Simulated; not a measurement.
Values are calculated unless marked as measured or tabulated.
All-electron atom: Cf7+ in [Rn] 5f2 6d1 7s2 (not the ground configuration). Level of theory: Dirac Kohn-Sham, PBE, spin-unpolarised, spherical densities, point nucleus; open shells fill j = l - 1/2 first (a radial shooting solver on a logarithmic mesh with Libxc functionals).

Radial electron density D(r) = 4 pi r^2 rho(r):

| r (bohr) | D(r) (e/bohr) |
|---|---|
| 0.001268 | 44.05 |
| 0.001718 | 61.58 |
| 0.002329 | 83.42 |
| 0.003131 | 107.6 |
| 0.004243 | 132.3 |
| 0.005751 | 151.3 |
| 0.007732 | 158.3 |
| 0.01048 | 151.7 |
| 0.0142 | 139.5 |
| 0.01925 | 140.5 |
| 0.02588 | 164.5 |
| 0.03507 | 191.1 |
| 0.04753 | 182.2 |
| 0.0639 | 157.7 |
| 0.0866 | 174.3 |
| 0.1174 | 186.4 |
| 0.1591 | 135.4 |
| 0.2139 | 127.1 |
| 0.2898 | 135.9 |
| 0.3928 | 78.04 |
| 0.5281 | 49.69 |
| 0.7158 | 38.38 |
| 0.97 | 21.12 |
| 1.315 | 12.17 |
| 1.768 | 5.514 |
| 2.395 | 2.028 |
| 3.247 | 0.3920 |
| 4.365 | 0.02001 |
| 5.916 | 0.0001272 |

D(r) has 4 maxima, at r = 0.00773, 0.0383, 0.107, 0.263 bohr, and minima at 0.0164, 0.0670, 0.188 bohr, inside which lie 2.10, 10.76, 30.08 electrons.

Time and hardware: the run behind this needed 0.31 s of wall time on one thread (processor not recorded).
